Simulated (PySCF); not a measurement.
Isomers of C2H14OSi5.

All values: PBE0/pcSseg-1 (PySCF) at GFN2-xTB geometries, gas phase, one conformer each.

Question: Rank by HOMO–LUMO gap, highest first.
A. `[SiH3:1][Si:2]1([SiH3:3])[SiH2:4][CH2:5][CH2:6][O:7][SiH2:8]1` with Si1–Si2–Si4–C5 -155°, Si2–Si4–C5–C6 56°, Si4–C5–C6–O7 -73°, C5–C6–O7–Si8 78°
B. `[O:1]=[CH:2][SiH2:3][Si@H:4]([SiH3:5])[SiH2:6][CH2:7][SiH3:8]` with O1–C2–Si3–Si4 -3°, C2–Si3–Si4–Si5 68°, Si3–Si4–Si6–C7 -173°, Si4–Si6–C7–Si8 -179°
C. `[CH3:1][Si@@H:2]1[Si@@H:3]([CH3:4])[SiH2:5][Si@@H:6]1[O:7][SiH3:8]` with Si5–Si6–O7–Si8 -47°
D. `[CH3:1][CH2:2][O:3][SiH:4]1[SiH2:5][SiH2:6][SiH2:7][SiH2:8]1` with C1–C2–O3–Si4 -156°, C2–O3–Si4–Si5 172°, O3–Si4–Si5–Si6 -90°, Si4–Si5–Si6–Si7 -14°, Si5–Si6–Si7–Si8 0°, Si6–Si7–Si8–Si4 13°
E. `[SiH3:1][CH2:2][O:3][Si@H:4]1[CH2:5][SiH2:6][SiH2:7][SiH2:8]1` with Si1–C2–O3–Si4 -84°, C2–O3–Si4–C5 -172°, O3–Si4–C5–Si6 155°, Si4–C5–Si6–Si7 -37°, C5–Si6–Si7–Si8 22°, Si6–Si7–Si8–Si4 -4°
F. `[CH2:1]=[CH:2][SiH2:3][Si:4]([SiH3:5])([SiH3:6])[SiH2:7][OH:8]` with C1–C2–Si3–Si4 88°, C2–Si3–Si4–Si5 -65°, Si3–Si4–Si7–O8 59°, Si4–Si7–O8–H 179°

Answer: F (6.74 eV), A (6.57 eV), E (6.21 eV), D (5.96 eV), B (5.54 eV), C (5.21 eV).

Question: Rank by LUMO energy, highest first.
A. `[O:1]=[CH:2][SiH2:3][Si@H:4]([SiH3:5])[SiH2:6][CH2:7][SiH3:8]` with O1–C2–Si3–Si4 -3°, C2–Si3–Si4–Si5 68°, Si3–Si4–Si6–C7 -173°, Si4–Si6–C7–Si8 -179°
B. `[CH2:1]=[CH:2][SiH2:3][Si:4]([SiH3:5])([SiH3:6])[SiH2:7][OH:8]` with C1–C2–Si3–Si4 88°, C2–Si3–Si4–Si5 -65°, Si3–Si4–Si7–O8 59°, Si4–Si7–O8–H 179°
C. `[CH3:1][Si@@H:2]1[Si@@H:3]([CH3:4])[SiH2:5][Si@@H:6]1[O:7][SiH3:8]` with Si5–Si6–O7–Si8 -47°
D. `[OH:1][CH2:2][CH2:3][SiH:4]1[SiH2:5][SiH2:6][SiH2:7][SiH2:8]1` with H–O1–C2–C3 72°, O1–C2–C3–Si4 47°, C2–C3–Si4–Si5 -70°, C3–Si4–Si5–Si6 95°, Si4–Si5–Si6–Si7 7°, Si5–Si6–Si7–Si8 8°, Si6–Si7–Si8–Si4 -21°
E. `[SiH3:1][CH2:2][O:3][Si@H:4]1[CH2:5][SiH2:6][SiH2:7][SiH2:8]1` with Si1–C2–O3–Si4 -84°, C2–O3–Si4–C5 -172°, O3–Si4–C5–Si6 155°, Si4–C5–Si6–Si7 -37°, C5–Si6–Si7–Si8 22°, Si6–Si7–Si8–Si4 -4°
F. `[CH3:1][O:2][Si@@H:3]1[SiH2:4][SiH2:5][SiH2:6][Si@H:7]1[CH3:8]` with C1–O2–Si3–Si4 174°, O2–Si3–Si4–Si5 -86°, Si3–Si4–Si5–Si6 -15°, Si4–Si5–Si6–Si7 -2°, Si5–Si6–Si7–C8 -99°

Answer: B (-0.79 eV), D (-0.96 eV), E (-1.14 eV), F (-1.40 eV), A (-1.56 eV), C (-1.72 eV).

Question: Rank by the lowest IAO charge on any atom, highest value first.
A. `[CH3:1][O:2][Si@@H:3]1[SiH2:4][SiH2:5][SiH2:6][Si@H:7]1[CH3:8]` with C1–O2–Si3–Si4 174°, O2–Si3–Si4–Si5 -86°, Si3–Si4–Si5–Si6 -15°, Si4–Si5–Si6–Si7 -2°, Si5–Si6–Si7–C8 -99°
B. `[CH3:1][Si@@H:2]1[Si@H:3]([CH3:4])[SiH2:5][Si@H:6]1[O:7][SiH3:8]` with Si5–Si6–O7–Si8 42°, C1–Si2–Si3–C4 11°, Si2–Si3–Si5–Si6 -7°, Si3–Si5–Si6–O7 -103°, C1–Si2–Si6–Si5 106°
C. `[CH3:1][CH2:2][O:3][SiH:4]1[SiH2:5][SiH2:6][SiH2:7][SiH2:8]1` with C1–C2–O3–Si4 -156°, C2–O3–Si4–Si5 172°, O3–Si4–Si5–Si6 -90°, Si4–Si5–Si6–Si7 -14°, Si5–Si6–Si7–Si8 0°, Si6–Si7–Si8–Si4 13°
D. `[CH3:1][O:2][CH2:3][SiH:4]1[SiH2:5][SiH2:6][SiH2:7][SiH2:8]1` with C1–O2–C3–Si4 180°, O2–C3–Si4–Si5 -54°, C3–Si4–Si5–Si6 72°, Si4–Si5–Si6–Si7 19°, Si5–Si6–Si7–Si8 0°, Si6–Si7–Si8–Si4 -19°
E. `[CH2:1]=[CH:2][SiH2:3][Si:4]([SiH3:5])([SiH3:6])[SiH2:7][OH:8]` with C1–C2–Si3–Si4 88°, C2–Si3–Si4–Si5 -65°, Si3–Si4–Si7–O8 59°, Si4–Si7–O8–H 179°
F. `[SiH3:1][CH2:2][O:3][Si@H:4]1[CH2:5][SiH2:6][SiH2:7][SiH2:8]1` with Si1–C2–O3–Si4 -84°, C2–O3–Si4–C5 -172°, O3–Si4–C5–Si6 155°, Si4–C5–Si6–Si7 -37°, C5–Si6–Si7–Si8 22°, Si6–Si7–Si8–Si4 -4°

Answer: D (-0.393 e), C (-0.646 e), A (-0.687 e), E (-0.803 e), F (-0.819 e), B (-0.885 e).

All values together:

```csv
SMILES,μ (D),HOMO (eV),LUMO (eV),lowest IAO charge (e),highest IAO charge (e),lowest Hirshfeld charge (e),highest Hirshfeld charge (e)
COC[SiH]1[SiH2][SiH2][SiH2][SiH2]1,2.39,-7.53,-0.90,-0.393 (O),+0.330 (Si),-0.099 (O),+0.170 (Si)
C[Si@@H]1[Si@@H](C)[SiH2][Si@@H]1O[SiH3],0.97,-6.92,-1.72,-0.882 (O),+0.883 (Si),-0.308 (O),+0.384 (Si)
CC[Si@@H]1[SiH2][SiH2][Si@H]1O[SiH3],0.93,-7.09,-1.77,-0.883 (O),+0.883 (Si),-0.309 (O),+0.383 (Si)
[SiH3][Si]1([SiH3])[SiH2]CCO[SiH2]1,0.94,-7.43,-0.86,-0.643 (O),+0.769 (Si),-0.224 (O),+0.306 (Si)
C[Si@@H]1[Si@H](C)[SiH2][Si@@H]1O[SiH3],1.19,-6.94,-1.68,-0.884 (O),+0.884 (Si),-0.309 (O),+0.384 (Si)
C=C[SiH2][Si]([SiH3])([SiH3])[SiH2]O,1.85,-7.53,-0.79,-0.803 (O),+0.768 (Si),-0.309 (O),+0.304 (Si)
[SiH3]CO[Si@H]1C[SiH2][SiH2][SiH2]1,0.88,-7.35,-1.14,-0.819 (C),+0.879 (Si),-0.252 (C),+0.324 (Si)
OCC[SiH]1[SiH2][SiH2][SiH2][SiH2]1,2.67,-7.58,-0.96,-0.541 (O),+0.354 (H),-0.172 (O),+0.171 (Si)
C[Si@@H]1[Si@H](C)[SiH2][Si@H]1O[SiH3],1.31,-6.92,-1.71,-0.885 (O),+0.885 (Si),-0.309 (O),+0.382 (Si)
O=C[SiH2][Si@H]([SiH3])[SiH2]C[SiH3],1.75,-7.10,-1.56,-0.808 (C),+0.611 (Si),-0.243 (C),+0.316 (Si)
CO[Si@@H]1[SiH2][SiH2][SiH2][Si@H]1C,1.64,-7.22,-1.40,-0.687 (C),+0.602 (Si),-0.231 (O),+0.240 (Si)
CCO[SiH]1[SiH2][SiH2][SiH2][SiH2]1,1.34,-7.44,-1.49,-0.646 (O),+0.615 (Si),-0.222 (O),+0.245 (Si)
```

Conformers: `[CH3:1][O:2][CH2:3][SiH:4]1[SiH2:5][SiH2:6][SiH2:7][SiH2:8]1` with C1–O2–C3–Si4 180°, O2–C3–Si4–Si5 -54°, C3–Si4–Si5–Si6 72°, Si4–Si5–Si6–Si7 19°, Si5–Si6–Si7–Si8 0°, Si6–Si7–Si8–Si4 -19°; `[CH3:1][Si@@H:2]1[Si@@H:3]([CH3:4])[SiH2:5][Si@@H:6]1[O:7][SiH3:8]` with Si5–Si6–O7–Si8 -47°; `[CH3:1][CH2:2][Si@@H:3]1[SiH2:4][SiH2:5][Si@H:6]1[O:7][SiH3:8]` with C1–C2–Si3–Si4 165°, Si5–Si6–O7–Si8 49°, C2–Si3–Si4–Si5 -104°, Si3–Si4–Si5–Si6 -8°, Si4–Si5–Si6–O7 -101°, C2–Si3–Si6–Si5 103°; `[SiH3:1][Si:2]1([SiH3:3])[SiH2:4][CH2:5][CH2:6][O:7][SiH2:8]1` with Si1–Si2–Si4–C5 -155°, Si2–Si4–C5–C6 56°, Si4–C5–C6–O7 -73°, C5–C6–O7–Si8 78°; `[CH3:1][Si@@H:2]1[Si@H:3]([CH3:4])[SiH2:5][Si@@H:6]1[O:7][SiH3:8]` with Si5–Si6–O7–Si8 -50°, C1–Si2–Si3–C4 -11°, Si2–Si3–Si5–Si6 7°, Si3–Si5–Si6–O7 103°, C1–Si2–Si6–Si5 123°; `[CH2:1]=[CH:2][SiH2:3][Si:4]([SiH3:5])([SiH3:6])[SiH2:7][OH:8]` with C1–C2–Si3–Si4 88°, C2–Si3–Si4–Si5 -65°, Si3–Si4–Si7–O8 59°, Si4–Si7–O8–H 179°; `[SiH3:1][CH2:2][O:3][Si@H:4]1[CH2:5][SiH2:6][SiH2:7][SiH2:8]1` with Si1–C2–O3–Si4 -84°, C2–O3–Si4–C5 -172°, O3–Si4–C5–Si6 155°, Si4–C5–Si6–Si7 -37°, C5–Si6–Si7–Si8 22°, Si6–Si7–Si8–Si4 -4°; `[OH:1][CH2:2][CH2:3][SiH:4]1[SiH2:5][SiH2:6][SiH2:7][SiH2:8]1` with H–O1–C2–C3 72°, O1–C2–C3–Si4 47°, C2–C3–Si4–Si5 -70°, C3–Si4–Si5–Si6 95°, Si4–Si5–Si6–Si7 7°, Si5–Si6–Si7–Si8 8°, Si6–Si7–Si8–Si4 -21°; `[CH3:1][Si@@H:2]1[Si@H:3]([CH3:4])[SiH2:5][Si@H:6]1[O:7][SiH3:8]` with Si5–Si6–O7–Si8 42°, C1–Si2–Si3–C4 11°, Si2–Si3–Si5–Si6 -7°, Si3–Si5–Si6–O7 -103°, C1–Si2–Si6–Si5 106°; `[O:1]=[CH:2][SiH2:3][Si@H:4]([SiH3:5])[SiH2:6][CH2:7][SiH3:8]` with O1–C2–Si3–Si4 -3°, C2–Si3–Si4–Si5 68°, Si3–Si4–Si6–C7 -173°, Si4–Si6–C7–Si8 -179°; `[CH3:1][O:2][Si@@H:3]1[SiH2:4][SiH2:5][SiH2:6][Si@H:7]1[CH3:8]` with C1–O2–Si3–Si4 174°, O2–Si3–Si4–Si5 -86°, Si3–Si4–Si5–Si6 -15°, Si4–Si5–Si6–Si7 -2°, Si5–Si6–Si7–C8 -99°; `[CH3:1][CH2:2][O:3][SiH:4]1[SiH2:5][SiH2:6][SiH2:7][SiH2:8]1` with C1–C2–O3–Si4 -156°, C2–O3–Si4–Si5 172°, O3–Si4–Si5–Si6 -90°, Si4–Si5–Si6–Si7 -14°, Si5–Si6–Si7–Si8 0°, Si6–Si7–Si8–Si4 13°.

Run times: 12 timed runs behind this (PBE0/pcSseg-1 NMR shielding; inputs of 22 atoms) took 54 s to 3.8 min of wall time each (median 83 s), on one thread of Intel Xeon or Intel Xeon at 2.5 GHz. The hosts were shared with other jobs, which can slow a run.
